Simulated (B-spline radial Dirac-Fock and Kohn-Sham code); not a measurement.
# Atomic tennessine: differential elastic cross section for electrons at 84.9 eV

Level of theory: relativistic (Dirac) partial waves in the static field of the Dirac-Fock atom with Furness-McCarthy exchange, without polarisation or absorption potentials; an atomic code on a B-spline grid. Below a few hundred eV the neglected polarisation potential matters, most of all at small angles.

The run's input, task.json:

```json
{"items": [{
  "Z": 117,
  "q": 0,
  "cfg": [[1, 0, 2], [2, 0, 2], [2, 1, 6], [3, 0, 2], [3, 1, 6], [3, 2, 10], [4, 0, 2], [4, 1, 6], [4, 2, 10], [4, 3, 14], [5, 0, 2], [5, 1, 6], [5, 2, 10], [5, 3, 14], [6, 0, 2], [6, 1, 6], [6, 2, 10], [7, 0, 2], [7, 1, 5]],
  "A": 294,
  "rrms": 6.1289,
  "do": "elastic",
  "energies": [[84.9, 0]],
  "theta": [0, 0.5, 1, 2, 4, 8, 12, 16, 24, 32, 45, 60, 75, 90, 105, 120, 135, 150, 165, 180]
}]}
```

Run with: `python xray2_run.py task.json out`

```
θ (°)  dσ/dΩ (a₀²/sr)  Sherman function
    0            50.7             0.000
  0.5            50.7            -0.001
    1            50.5            -0.001
    2            50.0            -0.003
    4            48.1            -0.005
    8            41.7            -0.007
   12            34.4            -0.004
   16            28.1             0.008
   24            17.9             0.058
   32            8.24             0.153
   45           0.696             0.611
   60            2.36            -0.143
   75           0.506            -0.342
   90           0.633             0.203
  105           0.925             0.023
  120           0.587            -0.485
  135            1.02            -0.192
  150          0.0945             0.136
  165            4.77            -0.007
  180            9.97             0.000
```

The total elastic cross section is 35.3 a₀², the first transport cross section 15.2 a₀² and the second, weighted with (3/2) sin²θ, 15.7 a₀². The mean deflection is ⟨1 − cos θ⟩ = 0.429, and 19 % of the collisions scatter beyond 90°.

On this grid of angles the cross section has minima near 45°, 75°, 120°, 150°, from interference among the few low partial waves with large phase shifts.

Values without a named source are computed, but for edge energies of neutral atoms, which are taken from tables.
